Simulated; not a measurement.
Input (RI-MP2/def2-TZVPP): A basis named .json is the Basis Set Exchange file of that set.

Input:
```yaml
crystal:
  periodic: [false, false, false]
  atoms:
    - {symbol: Cd, position_ang: [0.00000000, 0.00000000, 0.00000000]}
    - {symbol: Cl, position_ang: [0.00000000, 0.00000000, 2.31670480]}
    - {symbol: Cl, position_ang: [-0.00000000, -0.00000000, -2.31670480]}
basis:
  gaussian:
    orbitals: def2-TZVPP
    fitting: {mean_field: def2-universal-jkfit, correlation: def2-TZVPP-RIFIT.json}
total_charge: 1
magnetization: {spin_polarized: true, initial_magnetization: 1}
correlation: {method: mp2, electrons: outside_noble_gas}
```

End of the output:

```
WARN dft: RAYON_NUM_THREADS=1 ignored (pool sized by the plan → 1); use --threads N
Functional definition: HF
integrals: 0.08 GiB planned
511 factors; integrals over basis functions are off by at most 1.4e0 eV
422 factors; integrals over basis functions are off by at most 8.7e-1 eV
mean field: 0.42 GiB planned
mean field evaluation 1: about -29538.6877 eV, gradient 1.7e1 eV
mean field evaluation 2: about -29540.1087 eV, gradient 1.0e1 eV
mean field evaluation 4: about -29540.4548 eV, gradient 8.0e-1 eV
mean field evaluation 8: about -29540.4653 eV, gradient 2.8e-2 eV
mean field evaluation 16: about -29540.4653 eV, gradient 7.3e-5 eV
mean field evaluation 32: about -29540.4653 eV, gradient 2.7e-2 eV
mean field evaluation 64: about -29540.1233 eV, gradient 2.5e-1 eV
mean field evaluation 96: about -29539.9202 eV, gradient 1.5e0 eV
mean field -29541.25541241 eV, -1085.6211126239 hartree, gradient 1.3e-6 eV, S^2 0.760499; 16 other end points of the search recorded, 0 dependent functions left out
14 core orbitals not correlated
reference -29541.25541241 eV, -1085.6211126239 hartree; 13, 12 occupied and 113, 114 virtual orbitals, 422 factors
second order -20.80358937 eV of doubles, -0.00000000 eV of singles
Total energy: -29562.05900178 eV, -1086.3856304322 hartree
```
